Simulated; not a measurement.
`F[SiH]([SiH3])[SiH2]Cl` + `C[B-]1(F)OC(C(F)(F)F)=CC(C(F)(F)F)=[O+]1` → `C[SiH2][SiH](F)[SiH3]` + `F[B-]1(Cl)OC(C(F)(F)F)=CC(C(F)(F)F)=[O+]1`  (redistribution)

Calculated with an electronic-structure code (gas phase, PBE0-D4/def2-TZVP geometries, no zero-point term in ΔE). CCSD(T)/CBS adds triple-zeta CCSD(T) − MP2 to the extrapolated MP2 energy (def2 sets, frozen cores). Each species was taken in one conformer, which may not be the lowest.

```csv
species,CCSD(T)/CBS(def2) energy (Eh)
`F[SiH]([SiH3])[SiH2]Cl`,-1430.51321
`C[B-]1(F)OC(C(F)(F)F)=CC(C(F)(F)F)=[O+]1`,-1104.51893
`C[SiH2][SiH](F)[SiH3]`,-1010.55625
`F[B-]1(Cl)OC(C(F)(F)F)=CC(C(F)(F)F)=[O+]1`,-1524.46751
```

Work out ΔE.

ΔE = (-1010.55625) + (-1524.46751) − (-1430.51321) − (-1104.51893) = 0.00838 Eh = +0.23 eV.

Largest T1 diagnostic among the species: 0.015.

In def2-TZVPP, CCSD(T) changes the Hartree–Fock value by −0.08 eV (the triples alone add −0.02 eV) and MP2 changes it by −0.07 eV.

Wall times of runs on species here: CCSD(T)/def2-TZVPP single point (4 runs), 3.6 s to 4 min each. They ran on 2 to 11 threads of AMD EPYC 7R13 or Arm Neoverse V1, plus one NVIDIA H100 GPU for 3 of the runs. Shared hosts and GPUs; development build.
